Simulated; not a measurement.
Gas-phase electronic energies from the program, PBE0-D4/def2-TZVP geometries. CCSD(T)/CBS is the MP2 limit (def2-TZVPP, def2-QZVPP) plus CCSD(T) − MP2 in def2-TZVPP, frozen cores. For Br outer-core shells are correlated without core-valence functions, which leaves a few kJ/mol of doubt a bond. Scalar relativity is left out up to krypton. Each species was taken in one conformer, which may not be the lowest.

Reaction (ligand exchange at the Si–O bond): `[SiH3][O][Al]([Cl])[Br]` + `CCB(O)O` → `CCB(O)O[SiH3]` + `[OH][Al]([Cl])[Br]`

`[SiH3][O][Al]([Cl])[Br]`:

Cartesian coordinates in Å:
```
Si 1.261 -0.841 -0.082
O -0.145 -0.018 -0.052
Al -1.498 0.936 0.066
Cl -3.301 0.284 -0.724
Br -1.391 2.923 1.073
H 0.990 -2.293 0.078
H 2.141 -0.383 1.023
H 1.942 -0.607 -1.381
```

`CCB(O)O`:

```xyz
12

C    -1.164    0.173    0.979
C    -0.355   -0.714    0.040
B     0.859   -0.019   -0.684
O     1.194    1.298   -0.515
O     1.630   -0.759   -1.531
H    -1.989   -0.370    1.446
H    -0.548    0.571    1.791
H    -1.607    1.024    0.450
H    -1.005   -1.140   -0.733
H     0.033   -1.585    0.582
H     0.612    1.758    0.093
H     2.339   -0.237   -1.917
```

`CCB(O)O[SiH3]`:

Z-matrix (Å, degrees):
```
C
C 1 1.523
H 1 1.092 2 111.1
H 1 1.093 2 111.7 3 -120.5
H 1 1.092 2 111.1 3 118.9
B 2 1.572 1 115.8 3 -59.5
H 2 1.099 1 110.2 3 177.8
H 2 1.099 1 110.2 3 63.4
O 6 1.375 2 122.3 1 179.9
O 6 1.360 2 120.0 1 -0.1
Si 9 1.646 6 132.7 2 -0.2
H 10 0.962 6 111.8 2 -180.0
H 11 1.486 9 110.6 6 -60.2
H 11 1.481 9 107.1 6 -179.7
H 11 1.486 9 110.6 6 60.8
```

`[OH][Al]([Cl])[Br]`:

```xyz
5

O    -0.764    0.819   -0.744
Al    0.068   -0.368    0.099
Cl   -0.496   -2.343   -0.166
Br    1.751    0.142    1.483
H    -0.559    1.750   -0.671
```

| level | ΔE (kJ/mol) |
| --- | --- |
| MP2/def2-QZVPP | 19.7 |
| HF/CBS(def2) | 27.6 |

(1) What does CCSD(T)/CBS give? (Best estimate.)

Largest T1 diagnostic among the species: 0.012.

Results:

(1) The program gave: +19.7 kJ/mol. The listed levels differ from it by 0.0, 7.9 kJ/mol.

In def2-TZVPP, CCSD(T) changes the Hartree–Fock value by −6.4 kJ/mol (the triples alone add −1.3 kJ/mol) and MP2 changes it by −6.9 kJ/mol.

CCSD(T)/CBS has its own doubt, a few kJ/mol and more with outer-core shells, so smaller differences from it don't rank the levels.

Wall-clock times of runs on species here (5 to 15 atoms): PBE0-D4/def2-TZVPP single point (4 runs), 1.4 to 22 s each on 2 to 4 threads, plus one NVIDIA H100 GPU for one of the runs; MP2/def2-QZVPP single point (4 runs), 7.5 to 38 s each on 2 to 4 threads, plus one NVIDIA H100 GPU for one of the runs; CCSD(T)/def2-TZVPP single point (4 runs), 50 s to 2.9 min each on 2 to 4 threads, plus one NVIDIA H100 GPU for one of the runs; PBE0-D4/def2-TZVP vibrational analysis (3 runs), 59 s to 4.5 min each on 2 to 4 threads. They ran on various AMD EPYC and Intel Xeon processors (where recorded). Some hosts and some GPUs were shared with other jobs. The program was a development build.
